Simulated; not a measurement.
# What each rung costs, and what it gives

Saddle point of CH7FGeO, singlet (CH₅FGe ([CH3][GeH2][F]) + H₂O → CH₆GeO ([CH3][GeH2][OH]) + HF; bonds formed: Ge1–O7, F2–H6; bonds broken: Ge1–F2, H6–O7), PBE0-D4/def2-TZVP structure:

Ge1  (-0.651, 0.051, -0.175)
F2  (0.405, -1.742, -0.156)
H3  (-1.883, -0.867, -0.196)
H4  (-1.125, 1.363, -0.885)
C5  (0.201, 0.559, 1.483)
H6  (0.848, -1.086, -1.230)
O7  (0.729, -0.122, -1.658)
H8  (-0.393, 1.324, 1.986)
H9  (0.324, -0.312, 2.122)
H10  (1.183, 0.977, 1.256)
H11  (0.363, -0.146, -2.547)
(Å)

Barriers are electronic and count from the start structure reached by relaxing down the imaginary mode.

Program: an electronic-structure code. Basis: as named in each row. Cores are frozen in the correlated methods. Filled d shells of the heavier atoms are correlated. The def2 sets are not built for correlating such inner shells, so the correlated values are less sure here. B3LYP uses VWN-RPA correlation. Extrapolation: Hartree–Fock as exp(−7.88 √X), correlation as X^−2.97.

Times are rough, for one single point on 8 threads of a shared host (Intel Xeon 6975P-C).

The estimate by CCSD(T) at an estimated basis limit (MP2 extrapolated from triple and quadruple zeta, plus CCSD(T) − MP2 in triple zeta) is 1.193 eV.

```json
{"method": "HF", "basis": "STO-3G", "time (s)": "under 1", "barrier (eV)": "1.652", "method less estimate": "0.459"}
{"method": "PBE-D4", "basis": "STO-3G", "time (s)": "under 1", "barrier (eV)": "-0.111", "method less estimate": "-1.304"}
{"method": "SPW92", "basis": "def2-SVP", "time (s)": "under 1", "barrier (eV)": "0.498", "method less estimate": "-0.695"}
{"method": "PBE-D4", "basis": "def2-SVP", "time (s)": "under 1", "barrier (eV)": "0.803", "method less estimate": "-0.390"}
{"method": "B3LYP-D4", "basis": "6-31G", "time (s)": "under 1", "barrier (eV)": "0.824", "method less estimate": "-0.369"}
{"method": "PBE0-D4", "basis": "def2-SVP", "time (s)": "under 1", "barrier (eV)": "0.951", "method less estimate": "-0.241"}
{"method": "SPW92", "basis": "def2-TZVPP", "time (s)": "under 1", "barrier (eV)": "0.632", "method less estimate": "-0.561"}
{"method": "PBE-D4", "basis": "def2-TZVPP", "time (s)": "under 1", "barrier (eV)": "0.923", "method less estimate": "-0.270"}
{"method": "BLYP-D4", "basis": "def2-TZVPP", "time (s)": "under 1", "barrier (eV)": "1.041", "method less estimate": "-0.151"}
{"method": "B3LYP-D4", "basis": "def2-TZVPP", "time (s)": "under 1", "barrier (eV)": "1.127", "method less estimate": "-0.066"}
{"method": "PBE0-D4", "basis": "def2-TZVPP", "time (s)": "under 1", "barrier (eV)": "1.050", "method less estimate": "-0.143"}
{"method": "BHLYP-D4", "basis": "def2-TZVPP", "time (s)": "under 1", "barrier (eV)": "1.258", "method less estimate": "0.065"}
{"method": "CAM-B3LYP-D4", "basis": "def2-TZVPP", "time (s)": "under 1", "barrier (eV)": "1.122", "method less estimate": "-0.071"}
{"method": "r2SCAN-D4", "basis": "def2-TZVPP", "time (s)": "1", "barrier (eV)": "1.006", "method less estimate": "-0.187"}
{"method": "r2SCAN0-D4", "basis": "def2-TZVPP", "time (s)": "1", "barrier (eV)": "1.095", "method less estimate": "-0.098"}
{"method": "wB97M-V", "basis": "def2-SVP", "time (s)": "1", "barrier (eV)": "0.979", "method less estimate": "-0.214"}
{"method": "RPA on PBE", "basis": "def2-TZVPP", "time (s)": "2", "barrier (eV)": "1.147", "method less estimate": "-0.045"}
{"method": "B2PLYP", "basis": "def2-TZVPP", "time (s)": "2", "barrier (eV)": "1.154", "method less estimate": "-0.039"}
{"method": "PBE-QIDH", "basis": "def2-TZVPP", "time (s)": "2", "barrier (eV)": "1.119", "method less estimate": "-0.074"}
{"method": "wB97X-V", "basis": "def2-TZVPP", "time (s)": "2", "barrier (eV)": "1.127", "method less estimate": "-0.065"}
{"method": "B97M-V", "basis": "def2-TZVPP", "time (s)": "2", "barrier (eV)": "1.137", "method less estimate": "-0.056"}
{"method": "wB97M-V", "basis": "def2-TZVPP", "time (s)": "2", "barrier (eV)": "1.087", "method less estimate": "-0.106"}
{"method": "CCSD(T)", "basis": "def2-SVP", "time (s)": "2", "barrier (eV)": "1.175", "method less estimate": "-0.018"}
{"method": "MP2", "basis": "def2-QZVPP", "time (s)": "6", "barrier (eV)": "1.151", "method less estimate": "-0.041"}
{"method": "CCSD(T)", "basis": "def2-TZVPP", "time (s)": "22", "barrier (eV)": "1.160", "method less estimate": "-0.032"}
```

All methods are single points on the PBE0-D4 structures; a negative value means that the method puts the saddle structure below the start.

No T1 diagnostic of these runs exceeds 0.012.

The step is the kind of ligand exchange by which a precursor binds to a hydroxyl group, or is hydrolysed, in atomic layer deposition of oxides.

Labels in which every atom is bracketed show which atoms are joined, not bond orders.
